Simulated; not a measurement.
Values are calculated unless marked as measured or tabulated.
The arsenic ion As18+, 15 electrons, occupied as [Ne] 3s2 3p3. Level of theory: Dirac Kohn-Sham, LDA (Slater exchange, Perdew-Wang correlation), spin-unpolarised, spherical densities, finite nucleus; open shells are shared between the two j in proportion to 2j + 1; Fermi nuclear charge, rms radius 4.0968 fm (a radial shooting solver on a logarithmic mesh with Libxc functionals).

Spin-orbit splittings of the eigenvalues, e(l+1/2) - e(l-1/2), with zeta = 2 splitting/(2l+1) and mean radii in bohr:

shell  occ.  splitting (eV)  zeta (eV)  <r> j=l-1/2  <r> j=l+1/2
2p        6           37.13      24.75       0.1729       0.1764
3p        3           7.900      5.266       0.5005       0.5063
3d        0           1.586     0.6343       0.4579       0.4595

The calculation behind this took 0.06 s of wall time on one thread (processor not recorded).
